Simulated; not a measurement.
Results of a calculation; reference values are marked as such.
Q: Spin polarisation of the 2p3 shell in N. Start: [He] 2s2 2p(up 1.5, down 1.5); electrons of 2p are moved from spin down to spin up, other shells keep equal spins. Level of theory: non-relativistic Kohn-Sham, PBEsol, spin-polarised, spherical densities, point nucleus (a radial shooting solver on a logarithmic mesh with Libxc functionals). Estimate the energy gained and the exchange splitting at a moment of 3 Bohr magnetons.

A: At moment 3 the spin-polarisation energy is -3.185 eV and the 2p exchange splitting 4.258 eV, that is 1.419 eV per Bohr magneton; E = -I m^2/4 would give I = 1.416 eV.

Run times: two timed runs behind this needed 0.06 s of wall time each, on one thread (processor not recorded).
